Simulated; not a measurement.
HBe, doublet, geometry from GFN2-xTB (such geometries of metal compounds can be far from the true shape) (the spin is typed, not shown lowest).

The program was given this input:
Input:
```yaml
crystal:
  periodic: [false, false, false]
  atoms:
    - {symbol: Be, position_ang: [-0.00000000, -0.00000000, -0.26243405]}
    - {symbol: H, position_ang: [0.00000000, 0.00000000, 1.04973619]}
basis:
  gaussian:
    orbitals: pc-2.json
hamiltonian:
  xc: pbe0
magnetization: {spin_polarized: true, initial_magnetization: 1}
```
The basis file holds pc-2 in the JSON format of the Basis Set Exchange.

### Question
Give the total energy at the level PBE0/pc-2 run with an electronic-structure code.

### Answer
-15.224507 Ha

### Question
What <S^2> does PBE0/pc-2 give?

### Answer
0.751

### Question
Estimate the number of basis functions that PBE0/pc-2 returns for this input.

### Answer
29
